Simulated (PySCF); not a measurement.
## NMR problem set

How the numbers were obtained: B3LYP/pcJ-1 coupling constants (spin–dipole term left out of most H,H and C,H couplings), shielding tensors at PBE0/pcSseg-1 (GIAO), coordinates at the GFN2-xTB level, in PySCF 2.14.0 with density-fitted response routines (averaged over atoms made equivalent by symmetry, fast rotation or ring inversion, non-relativistic Hamiltonian, isolated molecule, single conformer).

Chemical shifts δ = σref − σ; TMS for 1H and 13C, all at this level. Multiplet labels drop J under 1 Hz and among equivalent protons, and merge close values. Unscaled 3J(H,H) run several per cent high. Splittings of carbon signals by F and P are missing where no couplings were computed. Where no couplings were computed, multiplicities follow the n + 1 count of equivalent neighbours, and m marks all less simple cases (inequivalent or close neighbours, rings, F or P nearby). Shifts are as computed. Against solution values, carbons near 30 ppm lie about +3 ppm off and those near 130 ppm about +5 ppm. Of 1211 compounds with measured shifts, 218 miss one by over three times the rms of a fit or turn the order of signals round; such compounds aren't used in these exercises.

**Question.** C5H8F2OSi. 1H NMR (400 MHz, computed): δ 7.14 (d, 1H), 6.48 (m, 1H), 5.33 (m, 1H), 4.82 (m, 1H), 3.94 (m, 1H), 0.37 (d, 3H). 13C{1H} NMR (computed): δ 171.1, 122.4, 94.9, 76.8, -1.4. Identify the compound.

**Answer.** SMILES C[Si@@H]1C=CO[C@H]1C(F)F. The formula gives 2 degrees of unsaturation (1 ring in the answer). 5 carbon signals for 5 carbons: no two carbons are equivalent. Carbon types of the structure: 4 × CH, 1 × CH3, leaving 1 H on heteroatoms. δC 171.1: alkene carbon bearing oxygen; an sp2 carbon further deshielded by the attached heteroatom. δC 122.4: sp3 CH bonded to 2 F; 2 electronegative neighbours deshield it. δC 94.9: β carbon of an enol-ether or enamine type C=C; the O or N lone pair pushes π density onto this β carbon and shields it. δC 76.8: sp3 CH bonded to O and Si; the inductive effect lowers its shielding.

The data come from this structure; uniqueness wasn't tested.

**Question.** C4H6. 1H NMR (300 MHz, computed): δ 5.30 (sext, J = 8.1 Hz, 1H), 4.87 (dq, J = 8.3, 4.4 Hz, 2H), 1.80 (dt, J = 8.0, 4.4 Hz, 3H). 13C{1H} NMR (computed): δ 221.3 (C), 91.0 (CH), 77.8 (CH2), 18.0 (CH3). Give a structure.

**Answer.** 1,2-butadiene (SMILES C=C=CC). Rings plus π bonds: 2 (no ring in the answer). 4 carbon signals for 4 carbons: no two carbons are equivalent. Carbon types of the structure: 1 × C, 1 × CH, 1 × CH2, 1 × CH3, which accounts for all hydrogens. δC 221.3: central carbon of an allene; the central sp carbon of an allene is among the most deshielded carbons of hydrocarbons. δC 91.0, 77.8: terminal carbon of a cumulated C=C=C unit. δC 18.0: allylic methyl carbon; saturated and bonded to C and H only. δH 1.80: hydrogen on an allylic methyl carbon; allylic position. The protons at 5.30 and 1.80 share a coupling of 8.0 Hz (vicinal).

Wall time of the runs: B3LYP/pcJ-1 indirect spin-spin coupling (10 atoms), 7.9 s; PBE0/pcSseg-1 NMR shielding (2 runs, 10 to 17 atoms), 4.5 s to 1.7 min each. They ran on one thread of AMD EPYC (where recorded). This isn't a like-for-like benchmark. Some hosts were shared with other jobs, which can slow a run.
